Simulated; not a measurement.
The technetium ion Tc28+, configuration [He] 2s2 2p5 3s2 3p3 4p1 (not the ground configuration). Method: scalar-relativistic Kohn-Sham, SCAN, spin-unpolarised, spherical densities, finite nucleus; meta-GGA in the generalised Kohn-Sham scheme; Fermi nuclear charge, rms radius 4.4112 fm; computed with a radial shooting solver on a logarithmic mesh with Libxc functionals.

Local quantities along the radius. ELF = 1/(1 + alpha^2) is the electron localisation function; alpha = (tau - tau_W)/tau_unif compares the Pauli kinetic energy density with that of the uniform gas; r v_xc is r times the local exchange-correlation potential (hartree bohr, multiplicative part alone); 4 pi r^2 rho is in e/bohr; -r V(r) is the screened charge that the Kohn-Sham potential presents (atomic units). tau is taken from the large components.

r (bohr)	ELF	alpha	r v_xc	4 pi r^2 rho	-r V(r)
0.002131	1.000	0.01881	-0.1310	3.478	42.74
0.002688	1.000	0.01964	-0.1527	5.150	42.67
0.003417	1.000	0.02106	-0.1804	7.629	42.56
0.004343	0.999	0.02327	-0.2140	11.11	42.43
0.005521	0.999	0.02664	-0.2540	15.83	42.27
0.007019	0.999	0.03187	-0.3006	21.95	42.06
0.008923	0.998	0.04020	-0.3537	29.39	41.80
0.01125	0.997	0.05357	-0.4103	37.39	41.49
0.01431	0.994	0.07804	-0.4730	45.45	41.10
0.01819	0.985	0.1252	-0.5392	51.65	40.63
0.02312	0.952	0.2241	-0.6163	54.20	40.09
0.02939	0.836	0.4433	-0.7488	52.19	39.51
0.03736	0.551	0.9018	0.2122	47.00	37.75
0.0475	0.308	1.498	-0.6134	42.73	37.67
0.0599	0.303	1.515	-0.7136	43.83	36.80
0.07614	0.523	0.9542	-0.6926	50.90	35.66
0.0968	0.758	0.5643	-0.9690	57.27	34.78
0.1231	0.817	0.4735	-1.049	53.13	33.74
0.1564	0.616	0.7891	-0.08736	37.44	31.78
0.1989	0.168	2.229	-0.6329	22.50	31.42
0.2508	0.195	2.032	-0.8101	18.85	30.79
0.3188	0.672	0.6986	-1.153	19.86	30.37
0.4053	0.697	0.6588	-1.089	14.68	29.75
0.5152	0.168	2.227	-0.4066	6.908	28.73
0.655	0.062	3.883	-0.5730	3.288	28.70
0.8327	0.150	2.383	-0.6303	1.665	28.67
1.05	0.083	3.317	-0.1952	0.4606	28.20
1.335	0.006	12.59	-0.1142	0.04390	28.11
1.697	0.000	119.6	-0.03690	0.001165	28.04

On this mesh the ELF has minima near r = 0.053, 0.22, 0.66 bohr, which separate the shells, and maxima near 0.12 (0.82), 0.36 (0.76), 0.83 (0.15).

The calculation behind this took 0.08 s of wall time on one thread of AMD EPYC 7R43. The host was shared with other jobs, which can slow a run.
